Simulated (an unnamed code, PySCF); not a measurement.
The unnamed-code input:
Unnamed-code input:
```yaml
crystal:
  periodic: [false, false, false]
  atoms:
    - {symbol: C, position_ang: [-2.45427749, -1.56754393, -0.15194683]}
    - {symbol: C, position_ang: [-1.20774332, -0.73942144, -0.07341532]}
    - {symbol: C, position_ang: [-1.23090127, 0.64089896, -0.09373912]}
    - {symbol: C, position_ang: [-0.08780198, 1.41659103, -0.02166085]}
    - {symbol: C, position_ang: [-0.12680279, 2.91405995, -0.04444932]}
    - {symbol: C, position_ang: [1.19653239, 0.73481922, 0.08056662]}
    - {symbol: C, position_ang: [1.24106867, -0.64498214, 0.10184989]}
    - {symbol: C, position_ang: [2.57846463, -1.34631524, 0.18269051]}
    - {symbol: C, position_ang: [0.08551732, -1.40339141, 0.02991248]}
    - {symbol: H, position_ang: [-2.57836558, -2.20685123, 0.73451687]}
    - {symbol: H, position_ang: [-3.33947041, -0.93259028, -0.23094101]}
    - {symbol: H, position_ang: [-2.44509783, -2.24009216, -1.02213488]}
    - {symbol: H, position_ang: [-2.19726837, 1.14484451, -0.17013219]}
    - {symbol: H, position_ang: [0.31414126, 3.35064020, 0.86412633]}
    - {symbol: H, position_ang: [-1.15463578, 3.27536327, -0.12174359]}
    - {symbol: H, position_ang: [0.43810250, 3.32739609, -0.89336927]}
    - {symbol: H, position_ang: [2.10389440, 1.32685493, 0.13875524]}
    - {symbol: H, position_ang: [3.33734414, -0.69472376, 0.61884649]}
    - {symbol: H, position_ang: [2.51042234, -2.25200007, 0.78854250]}
    - {symbol: H, position_ang: [2.92255665, -1.63995003, -0.81397650]}
    - {symbol: H, position_ang: [0.12404001, -2.48718168, 0.04866189]}
basis:
  gaussian:
    orbitals: STO-3G
total_charge: -1
magnetization: {spin_polarized: true, initial_magnetization: 1}
correlation: {method: mp2, electrons: outside_noble_gas}
accuracy: high
```

Task: Write the same job for PySCF.

Result: One answer among several that fit: 
```python
from pyscf import gto, scf, mp

mol = gto.M(
    atom='''
C    -2.454277   -1.567544   -0.151947
C    -1.207743   -0.739421   -0.073415
C    -1.230901    0.640899   -0.093739
C    -0.087802    1.416591   -0.021661
C    -0.126803    2.914060   -0.044449
C     1.196532    0.734819    0.080567
C     1.241069   -0.644982    0.101850
C     2.578465   -1.346315    0.182691
C     0.085517   -1.403391    0.029912
H    -2.578366   -2.206851    0.734517
H    -3.339470   -0.932590   -0.230941
H    -2.445098   -2.240092   -1.022135
H    -2.197268    1.144845   -0.170132
H     0.314141    3.350640    0.864126
H    -1.154636    3.275363   -0.121744
H     0.438103    3.327396   -0.893369
H     2.103894    1.326855    0.138755
H     3.337344   -0.694724    0.618846
H     2.510422   -2.252000    0.788543
H     2.922557   -1.639950   -0.813976
H     0.124040   -2.487182    0.048662
''',
    basis='sto-3g',
    charge=-1,
    spin=1,
    verbose=3,
)

mf = scf.UHF(mol)
mf.kernel()

pt = mp.MP2(mf, frozen=9)
pt.kernel()
print('E(MP2) = %.10f' % pt.e_tot)
```

Both were run: the unnamed code gave -343.894462 Eh and PySCF -343.894462 Eh, 0.000 mEh apart.
